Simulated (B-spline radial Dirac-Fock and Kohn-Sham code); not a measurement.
**Photoelectron lines of Es⁷⁺ at 10600 eV**

System: the Es⁷⁺ ion in the configuration 1s2 2s2 2p6 3s2 3p6 3d10 4s2 4p6 4d10 4f14 5s2 5p6 5d10 5f6 6s2 6p6.

Calculated with a radial finite-basis atomic code, using the independent-particle Dirac-Slater model, thresholds from Dirac-Fock. The asymmetry parameter β is from the dipole term alone. Kinetic energies are from the vacuum level. Open shells are spread statistically over j, without multiplet splitting.

The last column is dσ/dΩ = σ/(4π) · [1 + β P₂(cos θ)] at θ = 90° from the polarisation vector of linearly polarised light.

```tsv
subshell	electrons	binding (eV)	kinetic (eV)	σ (kb)	β	dσ/dΩ (kb/sr)
3s	2	7113.6	3486.4	5.02	1.69	0.0618
3p1/2	2	6691.5	3908.5	7.65	1.52	0.146
3p3/2	4	5394.2	5205.8	15.7	1.61	0.246
3d3/2	4	4743.7	5856.3	13.3	1.32	0.363
3d5/2	6	4495.4	6104.6	16.7	1.25	0.498
4s	2	2012.8	8587.2	1.66	1.74	0.0171
4p1/2	2	1817.6	8782.4	2.23	1.67	0.0289
4p3/2	4	1463.8	9136.2	4.15	1.75	0.0415
4d3/2	4	1156.9	9443.1	2.95	1.42	0.0674
4d5/2	6	1093.7	9506.3	3.69	1.26	0.108
4f5/2	6	687.8	9912.2	0.638	0.88	0.0284
4f7/2	8	671.0	9929.0	0.758	0.84	0.0351
5s	2	560.4	10039.6	0.479	1.75	0.00473
5p1/2	2	478.1	10121.9	0.597	1.69	0.00727
5p3/2	4	387.5	10212.5	1.07	1.77	0.00972
5d3/2	4	263.4	10336.6	0.649	1.44	0.0145
5d5/2	6	249.4	10350.6	0.807	1.26	0.0238
5f5/2	2.57	115.2	10484.8	0.0446	0.87	0.00200
5f7/2	3.43	112.9	10487.1	0.0525	0.82	0.00246
6s	2	166.0	10434.0	0.117	1.75	0.00114
6p1/2	2	135.8	10464.2	0.133	1.70	0.00159
6p3/2	4	115.8	10484.2	0.232	1.78	0.00205
```

Branching ratios of the spin-orbit partners (statistical value in brackets): 3p 2.05 (2.00), 3d 1.25 (1.50), 4p 1.86 (2.00), 4d 1.25 (1.50), 4f 1.19 (1.33), 5p 1.80 (2.00), 5d 1.24 (1.50), 5f 1.18 (1.33), 6p 1.75 (2.00).

Run: 12 s of CPU time on 1 thread of Neoverse-N1 (shared host), peak memory 0.44 GiB.
